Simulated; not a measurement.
Consider the formal hydrolysis of the Al–C bond: `C[CH2][AlH][CH3]` + H₂O → `C[CH2][AlH][OH]` + CH₄.

Isolated molecules relaxed with PBE0-D4/def2-TZVP; ΔE leaves out vibrations. CCSD(T)/CBS is the MP2 limit (def2-TZVPP, def2-QZVPP) plus CCSD(T) − MP2 in def2-TZVPP, frozen cores. This one scheme is used for every species. Functionals use def2-TZVPP. HSE06 is defined as in plane-wave codes. One conformer a species, not always the lowest.

`C[CH2][AlH][CH3]`:

Z-matrix (Å, degrees):
```
C
C 1 1.528
H 1 1.094 2 111.7
H 1 1.094 2 111.7 3 119.3
H 1 1.094 2 112.4 3 -120.4
Al 2 1.962 1 116.9 3 -59.7
H 2 1.099 1 110.3 3 63.3
H 2 1.099 1 110.3 3 177.4
C 6 1.955 2 122.5 1 -0.1
H 6 1.596 2 118.5 1 179.9
H 9 1.096 6 110.7 2 -120.6
H 9 1.096 6 110.8 2 122.2
H 9 1.093 6 113.4 2 0.7
```

H₂O:

Cartesian coordinates in Å:
```
O 0.173 0.332 -0.106
H -0.557 -0.113 -0.543
H 0.384 -0.219 0.650
```

`C[CH2][AlH][OH]`:

```xyz
11

C     1.335    0.096   -0.405
C     0.406   -0.425    0.691
Al   -1.507   -0.099    0.433
O    -2.080    0.730   -0.936
H     1.251    1.180   -0.524
H     2.387   -0.121   -0.194
H     1.106   -0.351   -1.376
H     0.688    0.002    1.663
H     0.544   -1.507    0.823
H    -2.626   -0.569    1.448
H    -1.505    1.064   -1.623
```

CH₄:

```xyz
5

C     0.000    0.000    0.000
H     0.802    0.126    0.727
H    -0.517   -0.940    0.189
H     0.419   -0.012   -1.006
H    -0.704    0.827    0.090
```

**Question.** Is it downhill or uphill in electronic energy at CCSD(T)/CBS, and by how much? (Best estimate.)

**Answer.** The program gave: Downhill: ΔE = -1.53 eV.

**Question.** What do these levels give: PBE-D4, BLYP-D4, PBE0-D4, r2SCANh-D4, r2SCAN0-D4, HSE06-D4, ωB97M-V, B2PLYP, r2SCAN0, HSE06, RPA@PBE/def2-TZVPP, MP2/def2-SVP? (Best estimate.)

**Answer.** The program gave: PBE-D4 -1.48, BLYP-D4 -1.60, PBE0-D4 -1.48, r2SCANh-D4 -1.58, r2SCAN0-D4 -1.57, HSE06-D4 -1.48, ωB97M-V -1.55, B2PLYP -1.63, r2SCAN0 -1.57, HSE06 -1.49, RPA@PBE/def2-TZVPP -1.55, MP2/def2-SVP -1.67 eV.

Largest T1 diagnostic among the species: 0.011.

In def2-TZVPP, CCSD(T) changes the Hartree–Fock value by +0.11 eV (the triples alone add +0.01 eV) and MP2 changes it by +0.08 eV. Leaving LDA and LC-ωPBE aside and taking each functional with its dispersion term where it has one, the values, not all of them listed here, spread over 0.16 eV, from B2PLYP to revPBE-D4. At CCSD(T), def2-SVP lies −0.11 eV from the extrapolated value and def2-TZVPP −0.03 eV.

Wall-clock times of runs on species here (3 to 13 atoms): BLYP-D4/def2-TZVPP single point (4 runs), 0.2 to 1.6 s each on 2 to 4 threads; PBE0-D4/def2-TZVPP single point (4 runs), 0.2 to 2.2 s each on 2 to 4 threads; r2SCANh-D4/def2-TZVPP single point (4 runs), 0.4 to 3.3 s each on 2 to 4 threads; CCSD(T)/def2-QZVPP single point (2 runs), 1.4 to 4.8 s each on 2 threads; PBE0-D4/def2-TZVP relaxation (4 runs), 0.8 to 31 s each on 2 to 4 threads; PBE0-D4/def2-TZVP vibrational analysis (4 runs), 0.8 s to 2 min each on 2 to 4 threads. The processor was Intel Xeon at 2.8 GHz (where recorded). Some hosts were shared with other jobs. The program was a development build.
